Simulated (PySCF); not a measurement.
# Isomers of C8H10O: computed energies against enthalpies of formation

**Experimental background.**

From CRC Handbook of Chemistry and Physics, for the gas at 298.15 K: enthalpy of formation of `CCc1cccc(O)c1` (3-ethylphenol) -146.1 kJ/mol; enthalpy of formation of `CCc1ccccc1O` (2-ethylphenol) -145.2 kJ/mol; enthalpy of formation of `CCOc1ccccc1` -101.6 kJ/mol.

How close the calculation comes is told at the end.

Differences of these values give the isomerisation enthalpies. Geometries: GFN2-xTB; runs in PySCF, gas phase, with a dispersion term only where the level names one. Total electronic energies (Eh):

| SMILES | PBE0/pcSseg-1 |
| --- | --- |
| CCc1cccc(O)c1 | -385.59980 |
| CCc1ccccc1O | -385.60017 |
| CCOc1ccccc1 | -385.58652 |

Geometry of `CCc1cccc(O)c1` (Å):
```
atom  x, y, z in Å
C1     2.6353   -0.0719    0.5147
C2     1.7929    0.2273   -0.7269
C3     0.3351    0.0147   -0.4338
C4    -0.2385   -1.2438   -0.5760
C5    -1.5701   -1.4440   -0.2651
C6    -2.3480   -0.3954    0.1924
C7    -1.7835    0.8647    0.3409
O8    -2.5023    1.9325    0.7880
C9    -0.4437    1.0627    0.0283
H10    2.4857   -1.1009    0.8341
H11    3.6920    0.0774    0.3040
H12    2.3466    0.5850    1.3319
H13    2.1060   -0.4297   -1.5409
H14    1.9611    1.2607   -1.0357
H15    0.3615   -2.0670   -0.9351
H16   -2.0113   -2.4233   -0.3797
H17   -3.3916   -0.5518    0.4323
H18   -3.4105    1.6615    0.9672
H19   -0.0267    2.0503    0.1518
```

Geometry of `CCc1ccccc1O` (Å):
```
atom  x, y, z in Å
C1    -2.4728   -0.4072   -0.3624
C2    -1.6072    0.1814    0.7530
C3    -0.1492    0.0199    0.4329
C4     0.5846   -1.0500    0.9185
C5     1.9206   -1.2174    0.5949
C6     2.5443   -0.3001   -0.2298
C7     1.8310    0.7761   -0.7267
C8     0.4908    0.9394   -0.4044
O9    -0.2316    1.9932   -0.8848
H10   -2.2801    0.1122   -1.2976
H11   -3.5276   -0.3033   -0.1188
H12   -2.2485   -1.4632   -0.4992
H13   -1.8340   -0.3225    1.6946
H14   -1.8368    1.2429    0.8584
H15    0.0963   -1.7651    1.5652
H16    2.4711   -2.0597    0.9861
H17    3.5859   -0.4169   -0.4887
H18    2.3142    1.4976   -1.3736
H19    0.3393    2.5520   -1.4252
```

Geometry of `CCOc1ccccc1` (Å):
```
atom  x, y, z in Å
C1     3.344   -0.231   -0.055
C2     1.969    0.402    0.087
O3     1.005   -0.615   -0.097
C4    -0.315   -0.292   -0.045
C5    -1.206   -1.347   -0.253
C6    -2.567   -1.129   -0.221
C7    -3.066    0.142    0.017
C8    -2.188    1.188    0.224
C9    -0.818    0.982    0.196
H10    4.115    0.520    0.091
H11    3.452   -0.666   -1.045
H12    3.468   -1.019    0.683
H13    1.860    0.851    1.084
H14    1.836    1.190   -0.669
H15   -0.800   -2.329   -0.437
H16   -3.244   -1.954   -0.385
H17   -4.132    0.313    0.042
H18   -2.567    2.183    0.410
H19   -0.157    1.819    0.364
```

Zero-point and thermal terms are left out, so the computed numbers are electronic energies.

**Comparison with experiment**

Relative to `CCc1cccc(O)c1`, the lowest by measurement, in kJ/mol (measured: enthalpies at 298.15 K; computed: electronic energies):

```
       SMILES  measured  PBE0/pcSseg-1
CCc1cccc(O)c1       0.0            0.0
  CCc1ccccc1O       0.9           -1.0
  CCOc1ccccc1      44.5           34.9
```

Measured values: -146.1 kJ/mol (298.15 K; CRC Handbook of Chemistry and Physics) for the first row; the others come from the same table. Mean unsigned miss over the other isomers: PBE0/pcSseg-1 5.8 kJ/mol. PBE0/pcSseg-1 puts another isomer lowest. The two lowest measured values lie only 0.9 kJ/mol apart, so their order may not be settled by the table. One conformer stands for `CCc1cccc(O)c1`, `CCc1ccccc1O` and `CCOc1ccccc1`, not necessarily the lowest, while the measurement averages over conformers. Where a level misses, the cause wasn't examined.

Time and hardware: 3 timed runs behind this (PBE0/pcSseg-1 NMR shielding; inputs of 19 atoms) took 36 to 39 s of wall time each, on one thread (processor not recorded).
